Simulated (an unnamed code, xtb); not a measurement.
One start relaxed at several levels (xtb for GFN2-xTB, else the unnamed code in def2-TZVP; correlated levels with the program's default frozen cores; the unnamed code runs restricted): C2H4AlN, drawn as C1=[N][AlH][CH2]1.

```xyz
8

N     -1.4168     0.3143     0.0848
C     -0.7350    -0.5094     0.8620
C      0.5900    -0.2902     0.1585
Al    -0.0180     0.8721    -1.0548
H     -1.0114    -1.1298     1.7076
H      0.9590    -1.2319    -0.2989
H      1.3364     0.1604     0.8457
H      0.2960     1.8146    -2.3048
```
Charge 0, spin multiplicity 1.

MP2 started from a stationary point reached with B3LYP (VWN5)/def2-TZVP. The start has about Cs symmetry, which a relaxation tends to keep; saddle points are then followed down their imaginary modes, and whether a run stops on one can hang on numerical noise. Bonds are judged by distance (1.2 times the sum of covalent radii, 1.32 for bridging hydrogen, 1.5 where pieces are held stiffly; atoms across a flat four-ring of two O, N, S or halogen bridges, and doubly bridged s-block atoms, are not joined).

```
level               first stationary point  lowering from it (kcal/mol)                                                   final structure  point group  Al–C bonds (Å)  Al–N bonds (Å)  C–C bonds (Å)  lowest mode (cm⁻¹)  rough cost (core-s, shared machine)
------------  ----------------------------  ---------------------------  ----------------------------------------------------------------  -----------  --------------  --------------  -------------  ------------------  -----------------------------------
GFN2-xTB                           minimum                          0.0  formed C–Al (bonds: 2 Al–C, 1 Al–H, 1 Al–N, 1 C–C, 3 C–H, 1 C–N)           Cs  2.021 to 2.216           1.861          1.516                 234                                    -
PBE           first-order saddle, 54i cm⁻¹                          0.0  formed C–Al (bonds: 2 Al–C, 1 Al–H, 1 Al–N, 1 C–C, 3 C–H, 1 C–N)           C1  1.976 to 2.196           1.872          1.535                  64                                  300
B3LYP (VWN5)                       minimum                          0.0  formed C–Al (bonds: 2 Al–C, 1 Al–H, 1 Al–N, 1 C–C, 3 C–H, 1 C–N)           Cs  1.969 to 2.199           1.857          1.537                 105                                  200
MP2                                minimum                          0.0  formed C–Al (bonds: 2 Al–C, 1 Al–H, 1 Al–N, 1 C–C, 3 C–H, 1 C–N)           Cs               ?               ?              ?                  96       600 (from a pre-relaxed start)
```

### Question
Estimate the withheld MP2 entries.

### Answer

- MP2, Al–C bonds (Å): 1.970 to 2.202
- MP2, Al–N bonds (Å): 1.864
- MP2, C–C bonds (Å): 1.534
